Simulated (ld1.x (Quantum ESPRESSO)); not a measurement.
Pseudopotential generation for germanium (Ge): TM, LDA (PZ), scalar-relativistic.

Ge, norm-conserving Troullier–Martins (Kleinman–Bylander form), made with ld1.x (Quantum ESPRESSO) 7.5 (LDA (PZ), scalar-relativistic). Core [Ne] 3s2, reference 3p6 3d10 4s2 4p1.5 (charge +0.5). Waves: 3p (bound): rc 0.85 bohr; 3d (bound): rc 0.65 bohr; 4s (bound): rc 1.90 bohr. Local part: the s channel. Core correction: none.

Occupied shells without a wave of their own: 4p. They enter only through the test configuration that unscreens the potential.

All-electron outer shells of the reference configuration (LDA (PZ), scalar-relativistic, ld1.x):

```json
{"shell": "3s", "level (eV)": "-172.00", "outermost node (bohr)": "0.26", "outermost maximum (bohr)": "0.54"}
{"shell": "3p", "level (eV)": "-119.64", "outermost node (bohr)": "0.23", "outermost maximum (bohr)": "0.54"}
{"shell": "3d", "level (eV)": "-33.81", "outermost node (bohr)": "–", "outermost maximum (bohr)": "0.50"}
{"shell": "4s", "level (eV)": "-15.85", "outermost node (bohr)": "0.77", "outermost maximum (bohr)": "1.73"}
{"shell": "4p", "level (eV)": "-7.57", "outermost node (bohr)": "0.82", "outermost maximum (bohr)": "2.14"}
```

Is a potential produced?

No. ld1.x (Quantum ESPRESSO) 7.5 stopped with "run_pseudo: Errors in PS-KS equation": the pseudo-atom solver did not find the valence states with the expected number of nodes, which is the usual sign of a ghost state. Before that it printed "Warning: n=2, l=1 expected 0 nodes, found 1".

Cost: the calculation behind this lasted 0.97 s of wall time on one thread (processor not recorded).
